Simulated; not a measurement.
# Ligand exchange: C3H6Ge + SnCl4 → C2H3ClGe + Sn(CH3)Cl3

Species: C3H6Ge `C#[C][GeH2][CH3]`, singlet; SnCl4 (tin tetrachloride) `[Cl][Sn]([Cl])([Cl])[Cl]`, singlet; C2H3ClGe `C#[C][GeH2][Cl]`, singlet; Sn(CH3)Cl3 (methyltin trichloride), singlet. The partners trade CH3 for Cl: Ge–CH3 and Sn–Cl bonds give way to Ge–Cl and Sn–CH3.

Shapes, held fixed at every level: PBE0-D4/def2-TZVP. Programs: an electronic-structure code. Electronic energies: no zero-point or thermal term.

```
              level                    kind  ΔE (kJ/mol)  less CCSD(T)/def2-TZVPP core time (sum over the molecules)
      HF/def2-TZVPP            Hartree–Fock        -11.6                     -0.7                                  –
  PBE-D4/def2-TZVPP                     GGA         -8.1                     +2.8                               30 s
B3LYP-D4/def2-TZVPP           global hybrid         -8.9                     +2.0                               68 s
 wB97M-V/def2-TZVPP  range-separated hybrid         -9.1                     +1.8                            2.6 min
  B2PLYP/def2-TZVPP           double hybrid        -10.5                     +0.4                               78 s
      CCSD/def2-SVP   coupled cluster or CI         -3.1                     +7.8                                  –
 CCSD(T)/def2-TZVPP   coupled cluster or CI        -10.9                      0.0                             18 min
```

The highest level, CCSD(T)/def2-TZVPP, gives ΔE = -10.9 kJ/mol; the levels span -11.6 to -3.1. The column of differences is taken from that level and isn't an error. No measured value is set beside it here. For atoms past krypton def2 sets carry core potentials with scalar relativity. Relativity is left out for Ge. Outer-core shells of Ge, Sn are correlated in most correlated rows, in sets that cover them unevenly. Core time is wall time times threads, on shared x86 and Arm servers, and rough.

Time and hardware: 27 timed runs behind this (inputs of 5 to 10 atoms) needed 1.1 s to 2.9 min of wall time each (median 4.9 s), on 2 to 4 threads of various Arm Neoverse and Intel Xeon processors (where recorded). For example: PBE-D4/def2-TZVPP single point (4 runs, 5 to 10 atoms), 1.1 to 2.5 s each; B3LYP-D4/def2-TZVPP single point (4 runs, 5 to 10 atoms), 2 to 6 s each; wB97M-V/def2-TZVPP single point (4 runs, 5 to 10 atoms), 4.5 to 13 s each; PBE0-D4/def2-TZVP vibrational analysis (3 runs, 7 to 10 atoms), 50 s to 2.9 min each. This isn't a like-for-like benchmark. Some hosts were shared, and the program was a development build.
